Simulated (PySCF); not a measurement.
## A survey of ¹⁵N NMR shifts

Level of theory: GFN2-xTB geometry, shielding tensors at PBE0/pcSseg-1 (GIAO), in PySCF 2.14.0 with density-fitted response routines (one computed conformer, rapidly exchanging positions averaged, no relativistic terms, no solvent).

Shieldings were converted by a linear fit to measured shifts: ¹⁵N: δ = -148.07 − 0.921σ (rms 6.3 ppm, 71 shifts vs CH3NO2, solution or neat liquid). Occasional misses reach two or three times the rms, and more in compound classes unlike the fitted ones.

Q: Give the ¹⁵N shifts of `[SiH3]N1CCC=N1`, `Cc1cnn(C)c1C`.

A: 
```json
{"compound": "[SiH3:1][N:2]1[CH2:3][CH2:4][CH:5]=[N:6]1", "environment": "N6: imine nitrogen", "δ (ppm)": "-31.7"}
{"compound": "[SiH3:1][N:2]1[CH2:3][CH2:4][CH:5]=[N:6]1", "environment": "N2: nitrogen bonded to O or N", "δ (ppm)": "-275.2"}
{"compound": "[CH3:1][c:2]1[cH:3][n:4][n:5]([CH3:6])[c:7]1[CH3:8]", "environment": "N4: pyridine-type nitrogen of an azole", "δ (ppm)": "-76.1"}
{"compound": "[CH3:1][c:2]1[cH:3][n:4][n:5]([CH3:6])[c:7]1[CH3:8]", "environment": "N5: pyrrole-type ring nitrogen", "δ (ppm)": "-187.8"}
```

Q: Match the shifts -72.0, -336.9, -357.7 ppm to `NCc1ccc(F)cc1`, `[SiH3]O[SiH]1NCCN1`, `C#Cc1nc(C)cc2ccsc12`.

A: -72.0: C#Cc1nc(C)cc2ccsc12 (pyridine-type ring nitrogen); -336.9: NCc1ccc(F)cc1 (amine nitrogen); -357.7: [SiH3]O[SiH]1NCCN1 (nitrogen bonded to C, Si, H, in a 5-membered ring).

Timing: 5 timed runs behind this (PBE0/pcSseg-1 NMR shielding; inputs of 14 to 19 atoms) took 14 s to 2.1 min of wall time each (median 39 s), on one thread of Arm Neoverse V1 (where recorded). Some hosts were shared with other jobs, which can slow a run.
